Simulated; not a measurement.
Reaction (formal exchange of groups at a Ge–C bond): `F[SiH2]C#[C][GeH3]` + `BO` → `O[BH][GeH3]` + `C#C[SiH2]F`

Calculated with an electronic-structure code (gas phase, PBE0-D4/def2-TZVP geometries, no zero-point term in ΔE). CBS: MP2 limit from def2 TZ/QZ plus the TZ coupled-cluster correction, frozen cores. This one scheme is used for every species. Functionals use def2-TZVPP. HSE06 is defined as in plane-wave codes. For Ge outer-core shells are correlated without core-valence functions, which leaves a few kJ/mol of doubt a bond. Scalar relativity is left out up to krypton. One conformer a species, not always the lowest.

```tsv
species	HSE06-D4 energy (Eh)
`F[SiH2]C#[C][GeH3]`	-2545.05285
`BO`	-101.82360
`O[BH][GeH3]`	-2179.76457
`C#C[SiH2]F`	-467.10252
```

(1) Work out ΔE.

Largest T1 diagnostic among the species: 0.014.

Results:

(1) ΔE = (-2179.76457) + (-467.10252) − (-2545.05285) − (-101.82360) = 0.00936 Eh = +5.9 kcal/mol. CCSD(T)/CBS gives +6.9 kcal/mol.

From BLYP to BHLYP (50 % exact exchange), in def2-TZVPP and without D4, ΔE moves by +1.8 kcal/mol. At CCSD(T), def2-SVP lies +1.2 kcal/mol from the extrapolated value and def2-TZVPP +1.1 kcal/mol.

Wall-clock times of runs on species here (5 to 10 atoms): HSE06-D4/def2-TZVPP single point, 0.86 s; PBE0-D4/def2-TZVP vibrational analysis (4 runs), 13 s to 9 min each. They ran on 2 threads of Intel Xeon Platinum 8581C (where recorded). Some hosts were shared with other jobs. The program was a development build.
